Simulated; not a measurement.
The numbers below are computed, except where a source is named.
Species: Si IV. Configuration: [Ne] 3s1 (the NIST ground configuration). Level of theory: non-relativistic Kohn-Sham, Wu-Cohen GGA, spin-polarised, spherical densities, point nucleus; open shells are filled with parallel spins first (a radial shooting solver on a logarithmic mesh with Libxc functionals).

Unscreened Slater integrals over Kohn-Sham orbitals (hartree). They are taken over the spin-up orbitals.

\begin{tabular}{lr}
integral & value \\ \hline
F0(3s,3s) & 0.48884 \\
F0(3s,2p) & 0.64445 \\
G1(3s,2p) & 0.051866 \\
F0(3s,2s) & 0.63972 \\
G0(3s,2s) & 0.041153 \\
F0(3s,1s) & 0.70844 \\
G0(3s,1s) & 0.020265 \\
F0(2p,2p) & 1.7193 \\
F2(2p,2p) & 0.78876 \\
F0(2p,2s) & 1.6439 \\
G1(2p,2s) & 0.98001 \\
F0(2p,1s) & 2.4244 \\
G1(2p,1s) & 0.32942 \\
F0(2s,2s) & 1.5950 \\
F0(2s,1s) & 2.2564 \\
G0(2s,1s) & 0.18104 \\
F0(1s,1s) & 8.4226 \\
\end{tabular}

The calculation behind this took 0.08 s (wall time) on one thread (processor not recorded).
